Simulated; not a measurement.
Coupled-cluster diagnostics for the cluster CdO₂ (the lowest singlet isomer of a short search).

Geometry of the singlet (r2SCAN-D4/def2-TZVP):

```xyz
3

Cd   -0.1867   -1.7683    0.2713
O     0.3266    1.2387   -0.6013
O    -0.1399    0.5296    0.3300
```

In the def2 sets Cd takes a core potential; there is no spin–orbit coupling. Correlated methods freeze 2 core orbitals; core or outer-core shells of Cd are correlated, in sets that lack core-valence functions. The structure holds 1 bond(s) between oxygen atoms. The geometry of the singlet was relaxed on an unsound state (an occupied level 0.19 eV above an empty one). In the triplet geometry the species has come apart into loosely held pieces. In the quintet geometry the species has come apart into loosely held pieces. The structure comes from a short search, and lower isomers may exist.

Geometry of the charge 0 triplet (r2SCAN-D4/def2-TZVP):

Cartesian coordinates in Å:
```
Cd 0.417 1.988 1.616
O -0.733 -1.141 -1.068
O 0.316 -0.847 -0.548
```

Geometry of the charge 0 quintet (r2SCAN-D4/def2-TZVP):

```xyz
3

Cd    1.4681    1.1718    1.1416
O    -0.7500   -0.7787   -1.1425
O    -0.7181   -0.3931    0.0009
```

Estimate the CCSD(T) correlation energy, the shares of MP2 and (T), T1 and the reference's ⟨S²⟩ for: charge 0, singlet, own geometry in def2-TZVPP; charge 0, singlet, own geometry in def2-TZVPD; charge 0, triplet, own geometry in def2-TZVPP; charge 0, quintet, own geometry in def2-TZVPP; charge 1, doublet, vertical in def2-TZVPP; charge -1, doublet, vertical in def2-TZVPD; and the rough time on 4 threads of Arm Neoverse V1 on a shared host.


```csv
state,basis,correlation (eV),MP2 share (%),(T) share (%),T1,⟨S²⟩ (pure),wall time,remarks
"charge 0, singlet, own geometry",def2-TZVPP,-33.030,100.1,3.9,0.018,0.00 (0.00),39 s,restricted SCF unstable
"charge 0, singlet, own geometry",def2-TZVPD,-27.457,99.9,3.9,0.020,0.00 (0.00),42 s,restricted SCF unstable
"charge 0, triplet, own geometry",def2-TZVPP,-31.311,99.4,3.2,0.016,2.05 (2.00),18 s,–
"charge 0, quintet, own geometry",def2-TZVPP,-30.050,99.1,3.0,0.014,6.05 (6.00),20 s,–
"charge 1, doublet, vertical",def2-TZVPP,-30.317,99.0,3.2,0.022,1.76 (0.75),20 s,"flagged by the program, spin-contaminated (⟨S²⟩ 1.76)"
"charge -1, doublet, vertical",def2-TZVPD,-26.542,98.7,3.0,0.021,0.78 (0.75),25 s,–
```
Customary marks for T1 are 0.02 (closed shells), 0.045 (open shells) and about 0.05 (3d metals). T1 exceeds 0.02 in 2 of 6 rows and 0.045 in 0; the higher it lies, the less the single-reference result can be trusted.
